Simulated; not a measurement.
Start from `NC(N)([SiH3])S` and change one atom or group to get `CC(N)([SiH3])S`.

PBE0-D4/def2-TZVP geometries, multiplicity 1. Each molecule was computed in one conformer, which needn't be the lowest.

```tsv
property	`NC(N)([SiH3])S`
LUMO energy (PBE0/def2-TZVPP) / eV	-0.20
size of the dipole moment (ωB97M-V/def2-TZVPP) / D	1.03
HOMO–LUMO gap (B3LYP/def2-TZVPP) / eV	6.09
HOMO–LUMO gap (PBE/def2-TZVPP) / eV	4.42
HOMO energy (PBE/def2-TZVPP) / eV	-5.50
LUMO energy (B3LYP/def2-TZVPP) / eV	-0.46
```

Question: What does the change do to each property? (Best estimate.)

Answer: The calculation gave: 
```json
{"property": "LUMO energy (PBE0/def2-TZVPP) / eV", "`CC(N)([SiH3])S`": "-0.03", "shift": "0.17"}
{"property": "size of the dipole moment (ωB97M-V/def2-TZVPP) / D", "`CC(N)([SiH3])S`": "0.89", "shift": "-0.14"}
{"property": "HOMO–LUMO gap (B3LYP/def2-TZVPP) / eV", "`CC(N)([SiH3])S`": "6.26", "shift": "0.17"}
{"property": "HOMO–LUMO gap (PBE/def2-TZVPP) / eV", "`CC(N)([SiH3])S`": "4.57", "shift": "0.15"}
{"property": "HOMO energy (PBE/def2-TZVPP) / eV", "`CC(N)([SiH3])S`": "-5.49", "shift": "0.01"}
{"property": "LUMO energy (B3LYP/def2-TZVPP) / eV", "`CC(N)([SiH3])S`": "-0.27", "shift": "0.19"}
```

Dipoles are sizes alone; their direction can turn.

B3LYP here is the variant with VWN-RPA as its local correlation; programs differ in this.

Positive LUMOs are unbound, so they and the gaps depend on the basis.

Wall-clock times of runs on species here (13 to 14 atoms): PBE0-D4/def2-TZVPP single point (2 runs), 4.1 to 4.3 s each; wB97M-V/def2-TZVPP single point (2 runs), 16 s each; PBE0-D4/def2-TZVP relaxation (2 runs), 35 to 43 s each. They ran on 4 threads of Arm Neoverse V1 or Arm Neoverse V2. The hosts were shared, so the times are rough. The program was a development build.
